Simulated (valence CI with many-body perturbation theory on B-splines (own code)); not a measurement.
# Lr XXI: E2, M1 decay

Computed by relativistic CI+MBPT: five valence electrons over a frozen Dirac-Fock core [Xe] 4f14 5d10, a basis of 7 s, 7 p, 7 d, 7 f, 4 g, 2 h functions for each j, with the one-electron correlation potential Σ1, the two-electron term Σ2, the three-electron term Σ3, Breit, model QED; selected CI, second order for the rest, scaled by the run's own slope (own B-spline code, finite nucleus).

No measured levels were compared; by estimate terms of the open shell hold to a few per cent of their energy, and close levels can change places. Core correlation moves these levels by up to 21000 cm⁻¹, and in measured spectra 5 to 20 % of such shifts remained as error; rates that hang on mixing are uncertain with them. Among the levels kept, up to 550 cm⁻¹ of a level comes from second order outside the variational space, and about a tenth of that is noise between levels of different J, which matters for small intervals.

Lines 51 to 100 of 120 in falling wavelength, among levels below 164460 cm⁻¹, chosen from the decays that carry over 1 % of a level's rate. Wavelengths and rates use the calculated energies, so an error of 2000 cm⁻¹ moves a line at 311.3 nm by 6.2 % and its rate by three times that or more. Electric multipoles are in the length gauge, E1 and E2 with the static RPA response of the core. Weak lines are less certain than strong ones. Lines between different terms over intervals too small for the method are left out, as are lines whose strength nearly cancels. Where a level lies close to another of its J and parity, the split of strength between their lines is uncertain.

Levels are named by their leading jj configuration (3d3/2^4 stands for four electrons in 3d with j = 3/2), which in mixed levels can hold well under half, so a name can repeat and another be missing. Letters in brackets count levels of one name in rising energy.

```csv
λ vac (nm),Upper,Lower,Type,A (s⁻¹),Branch %
316.4,(5f7/2^3 6s^2) J=9/2,(5f5/2 5f7/2^2 6s^2) J=7/2 [a],M1,3.98e+02,36.5
311.3,(5f5/2^3 6s^2) J=5/2,(5f5/2^3 6s^2) J=9/2,E2,2.27e-01,4.2
309.7,(5f5/2 5f7/2^2 6s^2) J=7/2 [a],(5f5/2^2 5f7/2 6s^2) J=5/2 [a],M1,6.50e+02,71.7
308.8,(5f5/2 5f7/2^2 6s^2) J=5/2 [a],(5f5/2^2 5f7/2 6s^2) J=7/2 [b],M1,7.66e+01,11.3
298.3,(5f5/2 5f7/2^2 6s^2) J=13/2 [b],(5f5/2^2 5f7/2 6s^2) J=11/2 [b],M1,1.36e+02,34.7
297.9,(5f7/2^3 6s^2) J=9/2,(5f5/2 5f7/2^2 6s^2) J=9/2 [a],M1,2.23e+02,20.4
291.7,(5f5/2 5f7/2^2 6s^2) J=15/2,(5f5/2^2 5f7/2 6s^2) J=13/2,M1,3.51e+02,62.2
287.0,(5f5/2 5f7/2^2 6s^2) J=3/2 [b],(5f5/2^2 5f7/2 6s^2) J=5/2 [b],M1,1.34e+02,10.9
285.2,(5f5/2 5f7/2^2 6s^2) J=3/2 [b],(5f5/2^2 5f7/2 6s^2) J=1/2,M1,5.07e+02,41.0
284.6,(5f5/2^2 5f7/2 6s^2) J=11/2 [b],(5f5/2^2 5f7/2 6s^2) J=11/2 [a],M1,3.01e+01,27.9
283.6,(5f5/2 5f7/2^2 6s^2) J=3/2 [b],(5f5/2^2 5f7/2 6s^2) J=3/2 [b],M1,3.24e+02,26.2
283.2,(5f5/2 5f7/2^2 6s^2) J=3/2 [a],(5f5/2^2 5f7/2 6s^2) J=5/2 [a],M1,1.17e+02,12.2
281.9,(5f5/2 5f7/2^2 6s^2) J=9/2 [b],(5f5/2^2 5f7/2 6s^2) J=7/2 [b],M1,4.96e+02,65.9
280.2,(5f5/2 5f7/2^2 6s^2) J=3/2 [a],(5f5/2^2 5f7/2 6s^2) J=3/2 [a],M1,7.90e+02,82.3
276.2,(5f5/2 5f7/2^2 6s^2) J=9/2 [a],(5f5/2^2 5f7/2 6s^2) J=9/2 [a],M1,5.78e+02,56.3
272.8,(5f5/2 5f7/2^2 6s^2) J=7/2 [b],(5f5/2^2 5f7/2 6s^2) J=7/2 [b],M1,4.15e+01,11.5
272.6,(5f5/2 5f7/2^2 6s^2) J=11/2 [a],(5f5/2^2 5f7/2 6s^2) J=13/2,M1,6.58e+01,10.8
261.9,(5f5/2 5f7/2^2 6s^2) J=7/2 [a],(5f5/2^2 5f7/2 6s^2) J=9/2 [a],M1,1.03e+01,1.1
257.7,(5f5/2^2 5f7/2 6s^2) J=9/2 [b],(5f5/2^2 5f7/2 6s^2) J=11/2 [a],M1,1.53e+01,9.0
253.7,(5f5/2 5f7/2^2 6s^2) J=7/2 [c],(5f5/2 5f7/2^2 6s^2) J=7/2 [a],M1,1.98e+01,3.7
253.0,(5f5/2 5f7/2^2 6s^2) J=13/2 [a],(5f5/2^2 5f7/2 6s^2) J=11/2 [a],M1,1.04e+03,91.4
252.1,(5f5/2 5f7/2^2 6s^2) J=5/2 [a],(5f5/2^2 5f7/2 6s^2) J=7/2 [a],M1,2.25e+02,33.3
251.7,(5f5/2^2 5f7/2 6s^2) J=9/2 [a],(5f5/2^3 6s^2) J=9/2,M1,4.98e+02,97.5
250.1,(5f5/2 5f7/2^2 6s^2) J=5/2 [b],(5f5/2^2 5f7/2 6s^2) J=5/2 [b],M1,6.07e+02,35.8
247.5,(5f5/2 5f7/2^2 6s^2) J=5/2 [b],(5f5/2^2 5f7/2 6s^2) J=3/2 [b],M1,3.08e+02,18.2
246.2,(5f5/2 5f7/2^2 6s^2) J=11/2 [a],(5f5/2^2 5f7/2 6s^2) J=9/2 [a],M1,3.72e+02,61.2
242.4,(5f5/2 5f7/2^2 6s^2) J=13/2 [b],(5f5/2^2 5f7/2 6s^2) J=15/2,M1,6.64e+01,16.9
239.7,(5f5/2 5f7/2^2 6s^2) J=5/2 [a],(5f5/2^2 5f7/2 6s^2) J=5/2 [a],M1,8.74e+01,12.9
239.5,(5f7/2^3 6s^2) J=15/2,(5f5/2 5f7/2^2 6s^2) J=13/2 [a],M1,9.16e+02,69.2
237.5,(5f5/2 5f7/2^2 6s^2) J=5/2 [a],(5f5/2^2 5f7/2 6s^2) J=3/2 [a],M1,2.04e+02,30.1
233.9,(5f5/2 5f7/2^2 6s^2) J=9/2 [b],(5f5/2^2 5f7/2 6s^2) J=7/2 [a],M1,2.21e+01,2.9
230.8,(5f5/2^2 5f7/2 6s^2) J=3/2 [b],(5f5/2^3 6s^2) J=3/2,M1,2.26e+01,9.8
230.8,(5f7/2^3 6s^2) J=9/2,(5f5/2^2 5f7/2 6s^2) J=9/2 [b],M1,1.80e+02,16.6
229.7,(5f5/2^2 5f7/2 6s^2) J=1/2,(5f5/2^3 6s^2) J=3/2,M1,4.06e+02,93.6
228.6,(5f5/2^2 5f7/2 6s^2) J=5/2 [b],(5f5/2^3 6s^2) J=3/2,M1,2.15e+02,48.1
227.6,(5f5/2 5f7/2^2 6s^2) J=7/2 [b],(5f5/2^2 5f7/2 6s^2) J=7/2 [a],M1,7.33e+00,2.0
223.5,(5f5/2 5f7/2^2 6s^2) J=17/2,(5f5/2^2 5f7/2 6s^2) J=15/2,M1,2.79e+02,80.8
214.6,(5f5/2 5f7/2^2 6s^2) J=1/2,(5f5/2^2 5f7/2 6s^2) J=3/2 [a],M1,9.10e+01,16.2
212.8,(5f7/2^3 6s^2) J=9/2,(5f5/2^2 5f7/2 6s^2) J=11/2 [b],M1,1.38e+02,12.6
209.7,(5f5/2^2 5f7/2 6s^2) J=7/2 [a],(5f5/2^3 6s^2) J=9/2,M1,1.03e+02,92.5
208.2,(5f5/2 5f7/2^2 6s^2) J=5/2 [b],(5f5/2^2 5f7/2 6s^2) J=7/2 [b],M1,3.20e+02,18.9
206.0,(5f5/2 5f7/2^2 6s^2) J=11/2 [b],(5f5/2^2 5f7/2 6s^2) J=13/2,M1,5.72e+01,10.9
205.9,(5f5/2 5f7/2^2 6s^2) J=9/2 [a],(5f5/2^2 5f7/2 6s^2) J=11/2 [a],M1,1.46e+02,14.2
191.5,(5f5/2 5f7/2^2 6s^2) J=3/2 [b],(5f5/2^2 5f7/2 6s^2) J=5/2 [a],M1,2.22e+02,18.0
191.0,(5f5/2 5f7/2^2 6s^2) J=13/2 [b],(5f5/2^2 5f7/2 6s^2) J=13/2,M1,1.32e+02,33.6
190.5,(5f5/2 5f7/2^2 6s^2) J=11/2 [b],(5f5/2^2 5f7/2 6s^2) J=9/2 [a],M1,2.98e+01,5.7
188.8,(5f5/2 5f7/2^2 6s^2) J=11/2 [a],(5f5/2^2 5f7/2 6s^2) J=11/2 [a],M1,1.38e+02,22.7
184.1,(5f5/2 5f7/2^2 6s^2) J=7/2 [c],(5f5/2^2 5f7/2 6s^2) J=5/2 [b],M1,2.82e+02,52.6
183.3,(5f7/2^3 6s^2) J=9/2,(5f5/2^2 5f7/2 6s^2) J=7/2 [b],M1,3.49e+01,3.2
182.0,(5f5/2^2 5f7/2 6s^2) J=7/2 [b],(5f5/2^3 6s^2) J=9/2,M1,1.74e+01,4.5
```

The calculation behind this needed 19 min of wall time on one thread of Intel Xeon at 2.3 GHz. The host was shared, so the time is rough.
